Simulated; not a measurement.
Problem. Charge is removed step by step from the 3d down level of the berkelium ion Bk2+, starting from [Ar] 3d(up 5, down 5) 4s2 4p6 4d10 4f14 5s2 5p6 5d10 5f9 6s2 6p6. Calculated with a radial shooting solver on a logarithmic mesh with Libxc functionals: scalar-relativistic Kohn-Sham, LDA (Slater exchange, Perdew-Wang correlation), spin-polarised, spherical densities, point nucleus; open shells are filled with parallel spins first (spin-orbit coupling, left out, can overturn this in heavy ions). At the starting occupation the eigenvalue is -4181.2 eV. Estimate the energy to remove one whole electron from this level, the eigenvalue at the end, and how far E(n) bends from a straight line.

Solution. Delta-SCF 4221.0 eV; final eigenvalue -4282.4 eV; the deviation from the straight line is -12.619 eV at 0.5 electron removed, the largest on the grid computed. Slater's transition state (half an electron removed) gives 4231.4 eV. Integrating minus the eigenvalue over the occupation (Janak's theorem) gives 4231.5 eV. In this scalar-relativistic scheme the density is built from large components alone, so the theorem holds only approximately. The mean slope of the eigenvalue, de/dn, is 101 eV per electron.

Timing: 9 timed runs behind this needed 0.4 to 0.42 s of wall time each (median 0.41 s), on one thread (processor not recorded).
